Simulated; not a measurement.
Si, 14 electrons, occupied as [Ne] 3s2 3p1 6p1 (not the ground configuration).

All-electron calculation, scalar-relativistic Kohn-Sham, r2SCAN, spin-unpolarised, spherical densities, finite nucleus; meta-GGA in the generalised Kohn-Sham scheme; Fermi nuclear charge, rms radius 3.1224 fm. Program: a radial shooting solver on a logarithmic mesh with Libxc functionals.

Energy parts (eV):
total: -7882.694
kinetic: 7902.909
electron-nucleus: -18713.698
Hartree: 3487.285
exchange-correlation: -559.188

Orbitals (lengths in bohr, moments of r in powers of bohr; <r^-3> diverges for s and p1/2):
| orbital | occ. | eigenvalue (eV) | <r^2> | <r> | <r^4> | <r^-3> |
|---|---|---|---|---|---|---|
| 1s | 2 | -1805.817 | 0.01668 | 0.1113 | 0.0007230 | - |
| 2s | 2 | -151.9000 | 0.3816 | 0.5653 | 0.2692 | - |
| 2p | 6 | -106.0711 | 0.3622 | 0.5361 | 0.2926 | 48.36 |
| 3s | 2 | -18.1943 | 4.968 | 2.077 | 40.20 | - |
| 3p | 1 | -10.4312 | 7.042 | 2.454 | 85.91 | 3.015 |
| 6p | 1 | -0.4440 | 1021 | 30.30 | 1343000 | 0.03470 |

The highest occupied level is 6p at -0.444 eV. The electron density at the nucleus is 1911 e/bohr^3 (large components only).

Time and hardware: the calculation behind this took 0.16 s of wall time on one thread (processor not recorded).
